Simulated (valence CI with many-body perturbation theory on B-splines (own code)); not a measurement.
# Es⁷⁷⁺: calculated level list

Level of theory: configuration interaction combined with many-body perturbation theory (CI+MBPT): four valence electrons over a frozen Dirac-Fock core [Ar], radial functions for each j: 9 s, 9 p, 10 d, 8 f, 5 g, 3 h, 1 i, with the one-electron correlation potential Σ1 (screened to all orders), the two-electron term Σ2, the three-electron term Σ3, Breit, model QED; selected single and double excitations, second order for the rest (own B-spline code, finite nucleus).

No measured spectrum was set against this ion. As an estimate, large intervals hold to a few tenths of a per cent, small ones and those within an open d or f shell to about a per cent. Only levels of the ground parity were solved; by the run's estimate the other parity begins above the list, which can be wrong where configurations are misplaced.

Levels 1 to 5 of 5, with energies above the lowest level, (3d3/2^4) J=0. "Leading %" is the weight of the configuration and term that name the level; weights of strongly mixed levels are sums over their largest components and can fall short. In the jj column 3d3/2^4 stands for four electrons in 3d with j = 3/2.

| No. | Configuration | Term | J | E (eV) | Leading % | Leading jj | Second component |
| --- | --- | --- | --- | --- | --- | --- | --- |
| 1 | 3d4 | 3P | 0 | 0.00 | 62 | 3d3/2^4 (100 %) | 21 % 3d4 5D |
| 2 | 3d4 | 5D | 1 | 272.80 | 51 | 3d3/2^3 3d5/2 (100 %) | 49 % 3d4 3P |
| 3 | 3d4 | 1G | 4 | 287.50 | 28 | 3d3/2^3 3d5/2 (100 %) | 27 % 3d4 3F |
| 4 | 3d4 | 1D | 2 | 295.85 | 22 | 3d3/2^3 3d5/2 (99 %) | 21 % 3d4 5D |
| 5 | 3d4 | 3F | 3 | 299.90 | 32 | 3d3/2^3 3d5/2 (100 %) | 20 % 3d4 3G |

The ionisation energy to 3d3 2D_3/2 of the next ion comes out as 10398 eV (NIST: 10400 ± 120 eV (theoretical)). All 5 levels together are meant to be complete up to 311.91 eV.

Timing: the calculation behind this took 56 s of wall time on one thread of AMD EPYC 7R43 (Zen 3). The host was shared, so the time is rough.
